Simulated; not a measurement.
C₃₆H₂₀MnN₄⁻, that is Mn tetrabenzoporphyrin with one electron more. The state is a triplet with charge -1. Geometry PBE-D4/def2-SVP, that of the neutral quartet.

Cartesian coordinates in Å:
```
C -0.582 -5.535 3.728
C 0.745 -5.786 3.292
C 1.403 -4.898 2.439
C 0.714 -3.741 2.022
C -0.612 -3.490 2.458
C -1.271 -4.391 3.319
C -1.008 -2.238 1.852
C -2.250 -1.636 2.032
C -2.651 -0.441 1.464
N -1.883 0.357 0.619
C -2.678 1.453 0.290
C -2.309 2.501 -0.534
C -1.077 2.631 -1.169
N -0.025 1.733 -1.077
C 1.006 2.236 -1.855
C 2.249 1.635 -2.034
C 2.652 0.441 -1.464
N 1.882 -0.358 -0.620
C 2.678 -1.452 -0.290
C 2.308 -2.502 0.532
C 1.076 -2.633 1.166
N 0.024 -1.735 1.074
C 3.979 -1.353 -0.933
C 5.116 -2.179 -0.922
C 6.232 -1.780 -1.670
C 6.215 -0.578 -2.414
C 5.083 0.247 -2.426
C 3.963 -0.152 -1.677
C 0.610 3.487 -2.463
C 1.268 4.388 -3.324
C 0.579 5.532 -3.734
C -0.747 5.783 -3.297
C -1.406 4.895 -2.444
C -0.716 3.738 -2.027
C -3.978 1.355 0.936
C -5.114 2.183 0.928
C -6.228 1.785 1.679
C -6.211 0.583 2.423
C -5.080 -0.244 2.432
C -3.961 0.154 1.680
H -1.072 -6.255 4.400
H 1.259 -6.697 3.633
H 2.432 -5.101 2.105
H -2.300 -4.205 3.663
H -2.970 -2.154 2.680
H -3.047 3.296 -0.701
H 2.970 2.154 -2.681
H 3.047 -3.297 0.700
H 5.138 -3.117 -0.345
H 7.135 -2.408 -1.679
H 7.105 -0.288 -2.993
H 5.079 1.181 -3.009
H 2.297 4.202 -3.669
H 1.070 6.251 -4.406
H -1.263 6.694 -3.638
H -2.435 5.098 -2.110
H -5.135 3.120 0.352
H -7.130 2.414 1.690
H -7.101 0.295 3.003
H -5.076 -1.178 3.015
Mn -0.001 0.000 -0.001
```

Single mean-field runs in def2-TZVP are fitted with def2-universal-jkfit. At PBE-D4/def2-TZVP, r2SCAN-D4/def2-TZVP, PBE0-D4/def2-TZVP the charge -1 triplet is spin-contaminated (final ⟨S²⟩ up to 3.08, 2.00 for a pure state).

(1) Estimate the α-spin orbital energies around the gap (eV) with PBE-D4/def2-TZVP, r2SCAN-D4/def2-TZVP, PBE0-D4/def2-TZVP.

## Answers

(1) 
```
orbital  PBE-D4/def2-TZVP  r2SCAN-D4/def2-TZVP  PBE0-D4/def2-TZVP
 HOMO−5             -3.26                -3.48              -4.30
 HOMO−4             -2.61                -3.42              -4.23
 HOMO−3             -2.19                -2.78              -3.85
 HOMO−2             -2.16                -2.76              -3.76
 HOMO−1             -2.14                -2.29              -2.83
   HOMO             -1.66                -1.65              -2.05
   LUMO              0.07                 0.12               0.61
 LUMO+1              0.13                 0.18               0.65
 LUMO+2              0.55                 0.35               1.72
 LUMO+3              0.91                 1.05               1.78
 LUMO+4              0.99                 1.15               1.88
 LUMO+5              1.10                 1.25               1.91
 β HOMO             -0.59                -0.57              -0.86
 β LUMO              0.01                 0.55               0.94
```

Wall times with 61 atoms in the input: r2SCAN-D4/def2-TZVP single point, 22 s; PBE-D4/def2-TZVP single point, 25 s; PBE0-D4/def2-TZVP single point, 67 s. They ran on one NVIDIA H100 GPU, with 4 threads of AMD EPYC 7R13. Launch command: `dft run in.yaml --threads 4 --pin off --events-out ev --progress --plain --max-ram 46080MiB --backend cuda --devices 0, --max-vram 37GiB`. The times give a sense of scale, and aren't a controlled comparison. The hosts and some GPUs were shared, and the program was a development build.
